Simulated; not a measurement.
`O=C[BH][GeH3]` + `O[SiH3]` → `O=CBO[SiH3]` + GeH₄ at 700 K and 1 bar (cleavage of the B–Ge bond).

Gas-phase electronic energies from the program, PBE0-D4/def2-TZVP geometries. CBS: MP2 limit from def2 TZ/QZ plus the TZ coupled-cluster correction, frozen cores. For Ge outer-core shells are correlated without core-valence functions, which leaves a few kJ/mol of doubt a bond. Scalar relativity is left out up to krypton. Each species was taken in one conformer, which may not be the lowest.

| species | CCSD(T)/CBS energy (Eh) | H − E (kJ/mol) | S (J/(mol·K)) |
| --- | --- | --- | --- |
| `O=C[BH][GeH3]` | -2217.07554 | 210.8 | 447.5 |
| `O[SiH3]` | -366.69042 | 144.6 | 321.6 |
| `O=CBO[SiH3]` | -505.32779 | 237.4 | 444.1 |
| GeH₄ | -2078.49493 | 112.9 | 267.3 |

H − E and S are ideal-gas, rigid-rotor, harmonic terms from PBE0-D4/def2-TZVP, for one conformer and one mirror image of each species. 1 Eh = 2625.50 kJ/mol, R = 8.31446 J/(mol·K).

Task: By hand: ΔE, ΔH, ΔS and ΔG.

Result: ΔE = (-505.32779) + (-2078.49493) − (-2217.07554) − (-366.69042) = -0.05676 Eh = -149.0 kJ/mol. Δ(H − E) = 237.4 + 112.9 − 210.8 − 144.6 = -5.1, so ΔH = -154.1 kJ/mol. ΔS = 444.1 + 267.3 − 447.5 − 321.6 = -57.7 J/(mol·K). ΔG = -154.1 − 700 × (-57.7)/1000 = -113.7 kJ/mol.

Task: By hand: the equilibrium constant, and the temperature at which ΔG would vanish if ΔH and ΔS stayed fixed.

Result: log₁₀ K = −ΔG/(RT ln 10) = 8.5. ΔG = 0 at ΔH/ΔS = 2671 K, far beyond where these terms or the molecules hold.

ΔH outweighs TΔS. A doubt of 5 kJ/mol in ΔE shifts log₁₀ K by 0.4 here. Other conformers and mirror images would add mixing entropy, several J/(mol·K) or more a flexible species. These are equilibria of isolated gas molecules and say nothing of rates. Largest T1 diagnostic: 0.018 (customary marks: 0.02 for closed shells, 0.045 for open ones).

Wall times of runs on species here (5 to 10 atoms): PBE0-D4/def2-TZVP relaxation (4 runs), 2.5 s to 1.8 min each; PBE0-D4/def2-TZVP vibrational analysis (4 runs), 17 s to 3 min each. They ran on 2 to 4 threads of Arm Neoverse V1 (where recorded). Some hosts were shared, and the program was a development build.
